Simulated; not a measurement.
An input meant for ZnMe(SeMe) (C₂H₆SeZn) (charge 0, triplet; with a point charge).

```yaml
crystal:
  periodic: [false, false, false]
  atoms:
    - {symbol: Zn, position_ang: [0.334057, -0.844531, 0.355814]}
    - {symbol: C, position_ang: [0.332455, -0.851993, 2.299925]}
    - {symbol: H, position_ang: [-0.699109, -0.771803, 2.699433]}
    - {symbol: H, position_ang: [0.924819, -0.004838, 2.702101]}
    - {symbol: H, position_ang: [0.776276, -1.791939, 2.688122]}
    - {symbol: Se, position_ang: [0.333180, -0.822572, -1.952861]}
    - {symbol: C, position_ang: [-0.398339, 1.015515, -2.148148]}
    - {symbol: H, position_ang: [-1.405954, 1.100332, -1.701377]}
    - {symbol: H, position_ang: [-0.476590, 1.202171, -3.235569]}
    - {symbol: H, position_ang: [0.279205, 1.769669, -1.707431]}
basis:
  gaussian: {orbitals: STO-3G, point_charges: [{charge: -1.00, position_ang: [5.398, -0.626, 0.304]}]}
magnetization: {spin_polarized: true, initial_magnetization: 2}
hamiltonian: {xc: {name: HF}}
correlation: {method: mp2, frozen_orbitals: {Zn: 9}}
accuracy: high
```

```sh
$ dft run in.yaml --threads 4 --pin off --events-out ev --progress --plain --max-ram 3916MiB
```

Shortened log:

```
Functional definition: HF
Error: "frozen_orbitals" has no count for C
```

(1) Something in this input is off. What?

Answers

(1) Frozen orbitals are typed for one element alone, and the program wants a count for each (the count typed has to fit that element's core, too). The input was rejected before any iteration.

The calculation behind this (10 atoms in its input) lasted 0.05 s of wall time on 4 threads of Intel Xeon Platinum 8259CL. The host was shared, so the time is rough. The program was a development build.
